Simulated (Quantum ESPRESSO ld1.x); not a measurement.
Results of a calculation; reference values are marked as such.
Input (ld1.x (Quantum ESPRESSO 7.5)):

```
 &input
    atom='He',
    iswitch=1,
    rel=0,
    dft='SLA-NOC-PBX-NOGC',
    config='1s1 2s0 2p0',
    prefix='ld1',
    max_out_wfc=37,
    file_charge='ld1.rho',
 /
```

It prints (banner and zero overlaps left out):

```
     Program LD1 v.7.5 starts

     --------------------------- All-electron run ----------------------------

     atomic number is  2.00
     dft =SLA-NOC-PBX-NOGC   lsd =0 sic =0 latt =0  beta=0.20 tr2=1.0E-14
     Exchange-correlation= SLA-NOC-PBX-NOGC
                           (   1   0   3   0   0   0   0)
     mesh =1539 r(mesh) = 100.56988 a.u. xmin = -7.00 dx = 0.00800
     1 Ry =  13.60569312 eV

     n l     nl                  e(Ry)          e(Ha)          e(eV)
     1 0     1S 1( 1.00)        -2.8298        -1.4149       -38.5011
     2 0     2S 1( 0.00)        -0.4313        -0.2157        -5.8687
     2 1     2P 1( 0.00)        -0.3687        -0.1843        -5.0158

     final scf error:  5.5E-15 reached in  38 iterations

     Etot =      -3.772978 Ry,      -1.886489 Ha,     -51.333985 eV

     Ekin =       3.772936 Ry,       1.886468 Ha,      51.333403 eV
     Encl =      -7.765765 Ry,      -3.882883 Ha,    -105.658621 eV
     Eh   =       1.199321 Ry,       0.599660 Ha,      16.317590 eV
     Exc  =      -0.979469 Ry,      -0.489735 Ha,     -13.326358 eV

     normalization and overlap integrals

     s(1S/1S) =  1.000000  <r> =   0.7869  <r2> =    0.8385  r(max) =   0.5040
     s(2S/2S) =  1.000000  <r> =   3.6950  <r2> =   16.1531  r(max) =   3.0491
     s(2P/2P) =  1.000000  <r> =   3.4010  <r2> =   14.2000  r(max) =   2.5776

     ------------------------ End of All-electron run ------------------------
```

Run on one thread of a shared host, so times are rough (Intel(R) Xeon(R) Processor @ 2.60GHz): 0.52 s of CPU time, 0.54 s wall, 38 iterations on 1539 mesh points.
